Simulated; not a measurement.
`[SiH3]O[SiH2][GeH3]` → `[SiH3][O][GeH3]` + `[SiH2]` at 400 K and 1 bar (silylene formation by 1,1-elimination).

Gas-phase electronic energies from the program, PBE0-D4/def2-TZVP geometries. CBS: MP2 limit from def2 TZ/QZ plus the TZ coupled-cluster correction, frozen cores. This one scheme is used for every species. For Ge outer-core shells are correlated without core-valence functions, which leaves a few kJ/mol of doubt a bond. Scalar relativity is left out up to krypton. One conformer a species, not always the lowest.

```json
{"species": "`[SiH3]O[SiH2][GeH3]`", "CCSD(T)/CBS energy (Eh)": "-2734.32644", "H − E (kJ/mol)": "224.6", "S (J/(mol·K))": "456.0"}
{"species": "`[SiH3][O][GeH3]`", "CCSD(T)/CBS energy (Eh)": "-2444.01593", "H − E (kJ/mol)": "167.7", "S (J/(mol·K))": "374.3"}
{"species": "`[SiH2]`", "CCSD(T)/CBS energy (Eh)": "-290.19011", "H − E (kJ/mol)": "44.2", "S (J/(mol·K))": "218.1"}
```

H − E and S are ideal-gas, rigid-rotor, harmonic terms from PBE0-D4/def2-TZVP, for one conformer and one mirror image of each species. 1 Eh = 2625.50 kJ/mol, R = 8.31446 J/(mol·K).

Q: By hand: ΔE, ΔH, ΔS and ΔG.

A: ΔE = (-2444.01593) + (-290.19011) − (-2734.32644) = 0.12040 Eh = 316.1 kJ/mol. Δ(H − E) = 167.7 + 44.2 − 224.6 = -12.7, so ΔH = 303.4 kJ/mol. ΔS = 374.3 + 218.1 − 456.0 = 136.4 J/(mol·K). ΔG = 303.4 − 400 × (136.4)/1000 = 248.8 kJ/mol.

Q: By hand: the equilibrium constant, and the temperature at which ΔG would vanish if ΔH and ΔS stayed fixed.

A: log₁₀ K = −ΔG/(RT ln 10) = -32.5. ΔG = 0 at ΔH/ΔS = 2224 K.

The number of gas molecules changes by +1, which sets the sign of ΔS. A doubt of 5 kJ/mol in ΔE shifts log₁₀ K by 0.7 here. Other conformers and mirror images would add mixing entropy, several J/(mol·K) or more a flexible species. Modes under 60 cm⁻¹, often nearly free rotors, make the harmonic entropy too high. These are equilibria of isolated gas molecules and say nothing of rates. Largest T1 diagnostic: 0.014 (customary marks: 0.02 for closed shells, 0.045 for open ones).

Wall times of runs on species here (3 to 12 atoms): PBE0-D4/def2-TZVP relaxation (3 runs), 1.3 to 34 s each; PBE0-D4/def2-TZVP vibrational analysis (3 runs), 0.9 s to 3.6 min each. They ran on 2 to 4 threads of Intel Xeon Platinum 8259CL (where recorded). Some hosts were shared with other jobs. The program was a development build.
